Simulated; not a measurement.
The astatine anion At- inside a hard spherical wall (all orbitals vanish at R), configuration held at [Rn] and not refilled when levels cross. Method: scalar-relativistic Kohn-Sham, PBE, spin-unpolarised, spherical densities, point nucleus; computed with a radial shooting solver on a logarithmic mesh with Libxc functionals. Eigenvalues in eV, with the zero of energy where the potential of the charges vanishes at infinity; a dash marks a level that is unbound or too diffuse for the functional's potential to be trusted. A positive occupied level is held by the wall or, in an anion where self-interaction has pushed it up, behind a barrier. The pressure on the wall is -dE/dV.

R (bohr)	E (hartree)	kinetic (hartree)	e(5p)	e(5d)	e(6s)	e(6p)	e(7s, empty)	e(6d, empty)	pressure (GPa)
8	-22868.0332	26144.401	-108.79	-31.595	-11.630	0.468	5.861	8.095	0.394
7	-22868.0145	26144.504	-108.17	-30.985	-11.103	0.964	7.637	9.620	1.44
6	-22867.9596	26144.784	-106.89	-29.725	-10.047	2.019	11.028	12.118	5.95
5	-22867.7816	26145.622	-104.13	-27.040	-7.862	4.419	18.335	16.855	29.2
4	-22867.1133	26148.501	-97.922	-21.110	-2.866	10.574	36.455	27.610	184
3.5	-22866.1590	26152.365	-92.094	-15.649	2.300	17.330	55.663	38.666	531
2	-22839.7167	26248.330	-30.602	44.697	92.239	132.32	321.63	193.50	37800
1.5	-22768.0819	26473.308	53.716	142.21	288.81	360.83	761.51	453.58	291000

Timing: 8 timed runs behind this took 0.15 to 0.17 s of wall time each (median 0.16 s), on one thread (processor not recorded).
